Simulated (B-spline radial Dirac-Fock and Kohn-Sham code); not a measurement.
# Ionisation of each subshell: Am³³⁺

System: the Am³³⁺ ion, [Kr] 4d10 4f14 5s2; nuclear rms radius 5.9048 fm (A = 243).

Method: multi-electron Dirac-Fock with separately optimised hole states, Breit and Lamb-shift corrections added in first order. Computed with an atomic code on a B-spline grid. No correlation. Energies are counted from the vacuum level.

All terms are in eV, carry their sign (relaxation lowers the binding energy) and add up to the binding energy; ⟨r⟩ is the mean radius of the orbital in the initial state.

| subshell | −ε (Koopmans) | relaxation | Gaunt | retardation | QED | binding energy | ⟨r⟩ (bohr) |
| --- | --- | --- | --- | --- | --- | --- | --- |
| K | 126942.1 | -89.65 | -593.93 | 57.40 | -287.53 | 126028.4 | 0.013 |
| L1 | 25017.1 | -47.50 | -73.83 | 5.84 | -48.64 | 24852.9 | 0.054 |
| L2 | 24163.9 | -53.38 | -124.02 | 11.54 | -4.60 | 23993.5 | 0.043 |
| L3 | 19660.7 | -46.87 | -77.42 | 18.76 | -6.55 | 19548.7 | 0.054 |
| M1 | 7197.4 | -21.39 | -15.40 | 1.30 | -11.48 | 7150.4 | 0.140 |
| M2 | 6809.1 | -22.97 | -25.45 | 1.98 | -1.45 | 6761.2 | 0.131 |
| M3 | 5749.0 | -19.60 | -15.57 | 3.95 | -1.81 | 5716.0 | 0.150 |
| M4 | 5145.2 | -23.09 | -11.79 | 1.24 | 0.75 | ? | 0.129 |
| M5 | 4935.2 | -21.99 | -8.50 | 1.35 | 0.23 | 4906.2 | 0.135 |
| N1 | 2609.3 | -4.95 | -4.17 | 0.40 | -3.15 | 2597.4 | 0.301 |
| N2 | 2429.8 | -5.18 | -6.67 | 0.55 | -0.35 | 2418.1 | 0.299 |
| N3 | 2139.7 | -3.90 | -3.91 | 1.07 | -0.46 | 2132.5 | 0.333 |
| N4 | 1857.1 | -4.28 | -2.56 | 0.28 | 0.21 | 1850.8 | 0.327 |
| N5 | 1803.3 | -3.89 | -1.74 | 0.31 | 0.08 | 1798.0 | 0.337 |
| N6 | 1433.5 | -4.74 | -0.66 | 0.03 | 0.20 | 1428.4 | 0.318 |
| N7 | 1419.0 | -4.52 | -0.27 | 0.03 | 0.15 | 1414.4 | 0.323 |
| O1 | 1228.3 | -0.50 | -1.41 | 0.14 | -1.01 | 1225.5 | 0.578 |

Task: Which binding energy belongs in the row of M4?

Result: 5112.3 eV, the sum of the terms in that row (to rounding).

For the deepest level, K (1s), the Breit terms make up -0.426 % of the binding energy, QED -0.228 % and orbital relaxation -0.071 %.

Spin-orbit splittings: 2p 4444.8 eV, 3p 1045.3 eV, 3d 206.1 eV, 4p 285.6 eV, 4d 52.77 eV, 4f 13.96 eV.

Going to the tabulated ground configuration of the next ion removes an electron from O1 (5s), computed at 1225.5 eV. NIST lists 1240 ± 60 eV as the ionisation energy of this species (theoretical), +14.48 eV from the computed value, within the stated uncertainty.
